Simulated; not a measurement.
Consider the ligand exchange at a Ge–N bond: `SC[NH][GeH3]` + `O=CO` → `O=C[O][GeH3]` + `NCS`.

Computed with an electronic-structure code on PBE0-D4/def2-TZVP structures; ΔE is electronic, products minus reactants. CCSD(T)/CBS adds triple-zeta CCSD(T) − MP2 to the extrapolated MP2 energy (def2 sets, frozen cores). This one scheme is used for every species. Functionals use def2-TZVPP. B3LYP here is the variant with VWN-RPA as its local correlation; programs differ in this. For Ge outer-core shells are correlated without core-valence functions, which leaves a few kJ/mol of doubt a bond. Scalar relativity is left out up to krypton. One conformer a species, not always the lowest.

```json
{"level": "B3LYP-D4", "ΔE (kcal/mol)": "-5.0"}
{"level": "PBE0", "ΔE (kcal/mol)": "-5.0"}
```

**Question.** What does CCSD(T)/CBS give? (An estimate is asked.)

**Answer.** The program gave: -5.1 kcal/mol. The listed levels differ from it by 0.1, 0.1 kcal/mol.

Largest T1 diagnostic among the species: 0.016.

The D4 term adds +1.1 kcal/mol with B3LYP and +0.6 kcal/mol with PBE0; it sums over pairs of atoms, weighted by their polarisabilities, and B3LYP, whose exchange is more repulsive, gets the larger term. In def2-TZVPP, CCSD(T) changes the Hartree–Fock value by +2.6 kcal/mol (the triples alone add +0.3 kcal/mol) and MP2 changes it by +3.0 kcal/mol.

CCSD(T)/CBS has its own doubt, a few kJ/mol and more with outer-core shells, so smaller differences from it don't rank the levels.

Wall-clock times of runs on species here (5 to 11 atoms): PBE0-D4/def2-TZVPP single point (4 runs), 1.6 to 2.9 s each on 2 to 4 threads; PBE0-D4/def2-TZVP vibrational analysis (3 runs), 51 to 85 s each on 2 threads. They ran on various AMD EPYC, Arm Neoverse and Intel Xeon processors. The hosts were shared with other jobs. The program was a development build.
